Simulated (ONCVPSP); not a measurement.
## Debugging a pseudopotential input (neptunium (Np), ONCVPSP 4.0.1)

Command:

```bash
oncvpsp.x < Np.dat > Np.out
```

Input:

```
# ATOM AND REFERENCE CONFIGURATION
# atsym  z   nc   nv     iexc    psfile
  Np 93.00   13    5        3      upf
#
#   n    l    f
    1    0    2.00
    2    0    2.00
    2    1    6.00
    3    0    2.00
    3    1    6.00
    3    2   10.00
    4    0    2.00
    4    1    6.00
    4    2   10.00
    4    3   14.00
    5    0    2.00
    5    1    6.00
    5    2   10.00
    5    3    4.00
    6    0    2.00
    6    1    6.00
    6    2    1.00
    7    0    2.00
#
# PSEUDOPOTENTIAL AND OPTIMIZATION
# lmax
    3
#
#   l,   rc,      ep,       ncon, nbas, qcut
    0    2.65    0.00    4    8    4.00
    1    1.90    0.00    4    9    4.00
    2    2.55    0.00    3    7    4.20
    3    1.55    0.00    4    9   10.20
#
# LOCAL POTENTIAL
# lloc, lpopt,  rc(5),   dvloc0
    4    5    1.45    3.00
#
# VANDERBILT-KLEINMAN-BYLANDER PROJECTORs
# l, nproj, debl
    0    2    1.80
    1    2    1.60
    2    2    2.20
    3    1    1.90
#
# MODEL CORE CHARGE
# icmod, fcfact, rcfact
    1    0.00    0.00
#
# LOG DERIVATIVE ANALYSIS
# epsh1, epsh2, depsh
   -3.00    5.00    0.02
#
# OUTPUT GRID
# rlmax, drl
    6.00    0.01
#
# TEST CONFIGURATIONS
# ncnf
    4
# nvcnf
#   n    l    f
    5
    5    3    4.00
    6    0    2.00
    6    1    6.00
    6    2    1.00
    7    0    1.00
#
    5
    5    3    4.00
    6    0    2.00
    6    1    6.00
    6    2    1.00
    7    0    0.00
#
    5
    5    3    4.00
    6    0    2.00
    6    1    6.00
    6    2    0.00
    7    0    0.00
#
    5
    5    3    5.00
    6    0    2.00
    6    1    6.00
    6    2    1.00
    7    0    0.00
#
```

This is an input that runs to its end, with one change: model core set to icmod 1, fcfact 0.00, rcfact 0.00. The unchanged file is no sound one. Note: no bound ghost flagged; GHOST(+) flagged for s at 10.7 eV, p at 134.4 eV.

Problem. How does the run end?

Solution. The program refuses the input: "test_data: must have fcfact>0.0 for icmod= 1 or 3".

```
ONCVPSP  (Optimized Norm-Conservinng Vanderbilt PSeudopotential)
scalar-relativistic version 4.0.1

test_data: must have fcfact>0.0 for icmod= 1 or 3
ERROR: test_data found   1 ERROR; stopping
```
